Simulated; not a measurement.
Reaction (ligand exchange at a Ga–O bond): `CC[O][GaH][F]` + H–F → `[F][GaH][F]` + ethanol

Program: an electronic-structure code. Geometries: PBE0-D4/def2-TZVP. ΔE: electronic, gas phase. CCSD(T)/CBS is the MP2 limit (def2-TZVPP, def2-QZVPP) plus CCSD(T) − MP2 in def2-TZVPP, frozen cores. This one scheme is used for every species. Functionals use def2-TZVPP. For Ga outer-core shells are correlated without core-valence functions, which leaves a few kJ/mol of doubt a bond. Scalar relativity is left out up to krypton. Each species was taken in one conformer, which may not be the lowest.

| level | ΔE (kJ/mol) |
| --- | --- |
| r2SCAN0-D4 | -26.5 |
| revPBE | -34.5 |
| PBE0 | -30.1 |
| CCSD(T)/def2-TZVPP | -20.2 |

**Question.** What does CCSD(T)/CBS give? (An estimate is asked.)

**Answer.** The program gave: -17.2 kJ/mol. The listed levels differ from it by -9.3, -17.3, -12.9, -3.0 kJ/mol.

**Question.** What do rigid-rotor, harmonic-oscillator terms from PBE0-D4/def2-TZVP frequencies (298.15 K, 1 bar) make of the CCSD(T)/CBS value? (Estimate.)

**Answer.** The calculation gave: ΔZPE = +5.9 kJ/mol, ΔH = -14.7 kJ/mol, ΔS = 11 J/(mol·K), ΔG = -18.0 kJ/mol. Modes under 50 cm⁻¹ make the entropy rough.

Largest T1 diagnostic among the species: 0.015.

At CCSD(T), def2-SVP lies −11.3 kJ/mol from the extrapolated value and def2-TZVPP −3.1 kJ/mol. Leaving LDA and LC-ωPBE aside and taking each functional with its dispersion term where it has one, the values, not all of them listed here, spread over 8.6 kJ/mol, from B97M-V to revPBE-D4. LDA lies +10.9 kJ/mol from PBE without D4.

CCSD(T)/CBS has its own doubt, a few kJ/mol and more with outer-core shells, so smaller differences from it don't rank the levels.

Wall-clock times of runs on species here (2 to 11 atoms): revPBE-D4/def2-TZVPP single point (4 runs), 0.15 to 2.4 s each on 2 to 4 threads; LC-wPBE/def2-TZVPP single point (2 runs), 0.65 to 3.2 s each on 4 threads; PBE0-D4/def2-TZVP relaxation (4 runs), 0.76 s to 2 min each on 2 to 4 threads; PBE0-D4/def2-TZVP vibrational analysis (4 runs), 1.2 s to 3.2 min each on 2 to 4 threads. The processor was Arm Neoverse V2 (where recorded). Some hosts were shared, so the times are rough. The program was a development build.
